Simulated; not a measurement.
All-electron atom: Rf12+ in [Rn] 5f5.75 6f0.25 (fractional occupations, a model configuration). Calculated with a radial shooting solver on a logarithmic mesh with Libxc functionals: scalar-relativistic Kohn-Sham, RPBE, spin-polarised, spherical densities, finite nucleus; open shells are filled with parallel spins first (spin-orbit coupling, left out, can overturn this in heavy ions); Fermi nuclear charge, rms radius 5.95 fm (estimated from 0.836 A^(1/3) + 0.57 fm).

Radial electron density D(r) = 4 pi r^2 rho(r):

| r (bohr) | D(r) (e/bohr) | spin D(r) |
|---|---|---|
| 0.001831 | 80.56 | -0.000141 |
| 0.002461 | 103.6 | -0.000176 |
| 0.003309 | 127.2 | -0.000210 |
| 0.004485 | 147.3 | -0.000241 |
| 0.006029 | 157.3 | -0.000279 |
| 0.008106 | 154.1 | -0.000372 |
| 0.0109 | 141.8 | -0.000622 |
| 0.01465 | 135.5 | -0.00118 |
| 0.0197 | 153.3 | -0.00209 |
| 0.02649 | 191.9 | -0.00295 |
| 0.0359 | 212.7 | -0.00130 |
| 0.04826 | 187.7 | 0.0159 |
| 0.06489 | 169.2 | 0.110 |
| 0.08724 | 200.6 | 0.473 |
| 0.1173 | 196.1 | 1.40 |
| 0.1577 | 140.9 | 2.69 |
| 0.212 | 151.6 | 2.79 |
| 0.2873 | 139.0 | 0.687 |
| 0.3863 | 72.74 | 0.517 |
| 0.5194 | 57.96 | 5.70 |
| 0.6983 | 43.56 | 9.45 |
| 0.9388 | 23.96 | 6.25 |
| 1.262 | 11.85 | 1.83 |
| 1.697 | 2.823 | 0.348 |
| 2.3 | 0.2610 | 0.108 |
| 3.092 | 0.01693 | 0.0152 |
| 4.157 | 0.0003906 | 0.000388 |

D(r) has 4 maxima, at r = 0.00648, 0.0350, 0.0999, 0.239 bohr, and minima at 0.0141, 0.0623, 0.172 bohr, inside which lie 1.80, 10.68, 30.08 electrons.

Time and hardware: the calculation behind this took 0.38 s on one thread (processor not recorded).
